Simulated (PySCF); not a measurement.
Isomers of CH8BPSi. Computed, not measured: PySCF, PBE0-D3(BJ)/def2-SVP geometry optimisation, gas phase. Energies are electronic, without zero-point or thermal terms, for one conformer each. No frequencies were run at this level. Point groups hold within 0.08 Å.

Question: Rank from lowest to highest electronic energy at this level (kcal/mol).
A. `[CH3:1][BH:2][PH:3][SiH3:4]` with C1–B2–P3–Si4 -137°
B. `[BH2:1][PH:2][SiH2:3][CH3:4]` with H–B1–P2–Si3 -45° and 143°, B1–P2–Si3–C4 173°
C. `[SiH3:1][CH2:2][BH:3][PH2:4]` with Si1–C2–B3–P4 86°, C2–B3–P4–H 146° and 44°

Answer: A (0.0), B (2.8), C (6.0).

As drawn, the highest has an Si–C bond, which the lowest lacks.

```tsv
SMILES	E (Eh)	E rel (kcal/mol)	dipole (D)	point group	A, B, C (MHz)
CBP[SiH3]	-698.03126	0.0	1.08	C1	9835, 1907, 1720
BP[SiH2]C	-698.02673	2.8	1.81	–	10799, 2133, 1879
[SiH3]CBP	-698.02172	6.0	1.35	C1	10138, 1755, 1634
```

How do the relative energies change in single points at PBE0/pcSseg-1 (no added dispersion term) on the same geometries?

```csv
SMILES,PBE0-D3(BJ)/def2-SVP (kcal/mol),PBE0/pcSseg-1 (kcal/mol),shift
CBP[SiH3],0.0,0.0,0.0
BP[SiH2]C,2.8,2.2,-0.6
[SiH3]CBP,6.0,6.2,+0.2
```

Each column counts from its own lowest isomer. The order is unchanged; the largest shift is 0.6 kcal/mol.

Wall times with 12 atoms in the input: PBE0/pcSseg-1 NMR shielding (3 runs), 9.1 to 16 s each; PBE0-D3(BJ)/def2-SVP geometry optimisation (3 runs), 20 to 56 s each. They ran on one thread (processor not recorded). Each time covers all that its run computed.
